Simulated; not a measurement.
Isomers of C7H9N, relaxed with PBE0-D4/def2-TZVP; electronic energies, one conformer each and not always the lowest. Functionals use def2-TZVPP; CBS adds triple-zeta CCSD(T) − MP2 to the MP2 limit of def2-TZVPP and def2-QZVPP.

Question: Order them by energy at frozen-core CCSD(T)/CBS, lowest first. (Best estimate.)
A. `Cc1ccccc1N`
B. `N#CC1=CCCCC1`
C. `Cc1ccc(C)nc1`
D. `Cc1ccc(N)cc1`
E. `Cc1cncc(C)c1`
F. `Cc1cccc(C)n1`
G. `CNc1ccccc1`

Answer: A (0.0 kJ/mol), D (5.2 kJ/mol), F (11.9 kJ/mol), C (17.2 kJ/mol), E (24.2 kJ/mol), G (40.5 kJ/mol), B (67.8 kJ/mol).

Question: How do ωB97M-V, B3LYP, B2PLYP, PBE0-D4 place them (kJ/mol, against `Cc1ccccc1N`)? (Estimate.)

Answer: Computed: 
```json
{"isomer": "`CNc1ccccc1`", "ωB97M-V": "39.1", "B3LYP": "33.9", "B2PLYP": "37.0", "PBE0-D4": "39.0"}
{"isomer": "`Cc1cncc(C)c1`", "ωB97M-V": "24.0", "B3LYP": "20.4", "B2PLYP": "20.4", "PBE0-D4": "27.0"}
{"isomer": "`N#CC1=CCCCC1`", "ωB97M-V": "74.8", "B3LYP": "87.6", "B2PLYP": "77.6", "PBE0-D4": "96.2"}
{"isomer": "`Cc1ccc(C)nc1`", "ωB97M-V": "16.9", "B3LYP": "13.4", "B2PLYP": "13.6", "PBE0-D4": "20.4"}
{"isomer": "`Cc1cccc(C)n1`", "ωB97M-V": "10.7", "B3LYP": "8.0", "B2PLYP": "8.5", "PBE0-D4": "15.0"}
{"isomer": "`Cc1ccc(N)cc1`", "ωB97M-V": "4.9", "B3LYP": "2.1", "B2PLYP": "3.5", "PBE0-D4": "4.6"}
```

B3LYP here is the variant with VWN-RPA as its local correlation; programs differ in this.

Wall times of runs on species here (17 atoms): B97M-V/def2-TZVPP single point (7 runs), 2.9 to 9.5 s each; wB97M-V/def2-TZVPP single point (7 runs), 3.7 to 14 s each; MP2/def2-QZVPP single point (7 runs), 6.5 to 12 s each; PBE0-D4/def2-TZVP relaxation (7 runs), 13 to 66 s each. They ran on one NVIDIA H100 GPU, with 2 threads of AMD EPYC 7R13. The hosts and some GPUs were shared, so the times are rough. The program was a development build.
